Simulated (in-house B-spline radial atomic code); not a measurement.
Inner levels of nobelium as electrons are removed. A shift is the extra binding of the orbital against the neutral atom ([Rn] 5f14 7s2). The density at the nucleus is averaged over the nuclear charge. Computed with an all-electron radial atomic-structure program (B-spline basis): Dirac-Hartree-Fock, jj configuration that fills j = l - 1/2 first, finite nuclei.

A number in brackets counts the electrons of a j subshell.

```
   ion               configuration  shift of 1s1/2 (eV)  radius of 1s1/2 (bohr)  Σ<r²> (bohr²)  change of density at nucleus (bohr⁻³)
 No87+  [Ne] 3s2 3p1/2(2) 3p3/2(1)              8833.09                0.011614        0.10021                               -78643.9
 No88+           [Ne] 3s2 3p1/2(2)                    ?                       ?              ?                                      ?
 No89+           [Ne] 3s2 3p1/2(1)              9482.32                0.011611       0.066864                                -104257
 No90+                    [Ne] 3s2               9844.9                0.011608       0.052726                                -138064
 No91+                    [Ne] 3s1              10163.1                0.011607       0.036763                                -389257
 No92+                [He] 2s2 2p6              10483.4                0.011606       0.020989                                -644036
 No93+  [He] 2s2 2p1/2(2) 2p3/2(3)              11144.3                0.011602       0.017955                                -626867
 No94+  [He] 2s2 2p1/2(2) 2p3/2(2)                    ?                       ?              ?                                      ?
 No95+  [He] 2s2 2p1/2(2) 2p3/2(1)              12481.1                0.011593       0.012053                                -591994
 No96+           [He] 2s2 2p1/2(2)              13157.1                0.011589      0.0091835                                -574288
 No97+           [He] 2s2 2p1/2(1)              14088.4                0.011578      0.0073635                                -688633
 No98+                    [He] 2s2                    ?                       ?              ?                                      ?
 No99+                    [He] 2s1              15770.9                0.011565      0.0029663                           -1.76232e+06
No100+                         1s2                16517                 0.01156     0.00038122                           -2.73251e+06
No101+                         1s1              18801.2                0.011499     0.00018859                           -7.50235e+06
```

Problem. Fill in the row of No88+.

Solution. shift of 1s1/2 (eV): 9122.75; radius of 1s1/2 (bohr): 0.011613; Σ<r²> (bohr²): 0.081221; change of density at nucleus (bohr⁻³): -71172.6.

Problem. Fill in the row of No94+.

Solution. shift of 1s1/2 (eV): 11810.2; radius of 1s1/2 (bohr): 0.011598; Σ<r²> (bohr²): 0.014976; change of density at nucleus (bohr⁻³): -609520.

Problem. Fill in the row of No98+.

Solution. shift of 1s1/2 (eV): 15029.5; radius of 1s1/2 (bohr): 0.011566; Σ<r²> (bohr²): 0.0055882; change of density at nucleus (bohr⁻³): -806885.

Time and hardware: 16 timed runs behind this took 0.07 to 2.5 s of wall time each (median 0.18 s), on one thread (processor not recorded).
